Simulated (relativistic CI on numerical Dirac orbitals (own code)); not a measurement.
Radial Dirac CI calculation of Sr⁺.

Command:

```sh
python run_levels.py task.json out
```

Input:

```
atom Sr  Z=38  charge=1  electrons=37
nucleus A=88  rms_radius_fm=4.2240
hamiltonian dirac-coulomb  breit=on  qed=on  c_scale=1
orbitals kli  potential=per-configuration
slater_scale 1
correlation none
mixing on
grid step=0.0125 r_max=301.8
scf mixing=0.4 start=green max_iterations=150 tolerance=1e-05 node_fill=0.2
configurations
  [Kr] 5s
  [Kr] 4d
end
```

Output:

```
SCF 1: [Kr] 5s
 iter      energy (Ha)   residual   last orbital (Ha)
    1     -3170.651121   1.68e+00     -0.49794
    2     -3177.299292   4.94e-01     -0.41049
    3     -3177.860734   9.32e-02     -0.38146
    4     -3177.888549   5.64e-02     -0.38279
    5     -3177.883628   1.65e-02     -0.38037
    6     -3177.880893   1.84e-03     -0.37829
    7     -3177.880623   5.11e-04     -0.37808
    8     -3177.880563   8.73e-05     -0.37799
    9     -3177.880547   2.98e-06     -0.37797
SCF 2: [Kr] 4d
 iter      energy (Ha)   residual   last orbital (Ha)
    1     -3170.081942   1.73e+00     -0.61776
    2     -3177.260202   4.85e-01     -0.34196
    3     -3177.786724   9.95e-02     -0.29755
    4     -3177.814986   5.64e-02     -0.31724
    5     -3177.810278   1.40e-02     -0.31019
    6     -3177.808030   1.20e-03     -0.30619
    7     -3177.807659   7.01e-04     -0.30586
    8     -3177.807844   2.59e-05     -0.30591
    9     -3177.807845   1.56e-06     -0.30588
orbital energies (Ha): 3p1/2 -9.9419  3p3/2 -9.5592  3d3/2 -4.9985  3d5/2 -4.9323  4s -1.7584  4p1/2 -1.1299  4p3/2 -1.0893  5s -0.3780
configuration averages (Ha): Dirac-Coulomb, Breit, QED
  5s                           -3177.880547    1.714004    1.150280
  4d                           -3177.807845    1.713707    1.150117
levels: no., configuration, term, J, E (cm-1), weight
   1 5s                     2S   1/2              0.0  1.00
   2 4d                     2D   3/2          15753.4  1.00
   3 4d                     2D   5/2          15923.0  1.00
lowest total energy -3175.016263 Ha
end: converged
```

Against the reference input this run has: node fill of the KLI weights 0.2, end of the grid at 301.8 bohr, SCF tolerance 1e-05. The reference run ends at -3175.021323 Ha with Breit and QED terms.

With so few configurations and no correlation, terms lie too far apart (by 10 to 50 % or more near neutrality), their order can be wrong, and levels of other configurations are missing.
